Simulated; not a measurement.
Reactions of CH5FNSi, SMILES `[CH2][SiH](N)F` radical.

Computed with an electronic-structure code on PBE0-D4/def2-TZVP structures; ΔE is electronic, products minus reactants. CCSD(T)/CBS is the MP2 limit (def2-TZVPP, def2-QZVPP) plus CCSD(T) − MP2 in def2-TZVPP, frozen cores. This one scheme is used for every species, atoms too. For atomizations the MP2-based limit and the directly extrapolated one differ by several kJ/mol either way, and by 10 to 25 for some Ge, Se and Sn compounds, so smaller differences from it don't rank the levels. Open shells (•) are unrestricted, without spin–orbit coupling. Spin–orbit coupling would lower the free atoms: a little for C, F, Si. Each species was taken in one conformer, which may not be the lowest.

Task: Order these by ΔE at CCSD(T)/CBS, lowest first. (An estimate is asked.)
A. `[CH2][SiH](N)F`• → C• + F• + 5 H• + N• + Si•
B. `[CH2][SiH](N)F`• → `C[Si](N)F`•
C. `[CH2][SiH](N)F`• → `C[N][SiH2]F`•
D. `[CH2][SiH](N)F`• → `C[SiH]([NH])F`•

Result: B (-27.7 kJ/mol), D (+50.7 kJ/mol), C (+120.7 kJ/mol), A (+3272.5 kJ/mol).

Largest T1 diagnostic: 0.015, for `C[N][SiH2]F`•.

Wall-clock times of runs on species here (9 atoms): PBE0-D4/def2-TZVPP single point (4 runs), 3 to 4 s each; CCSD(T)/def2-TZVPP single point (4 runs), 2.9 to 3.7 min each. They ran on 4 threads of Arm Neoverse V1 or Arm Neoverse V2. The hosts were shared, and the program was a development build.
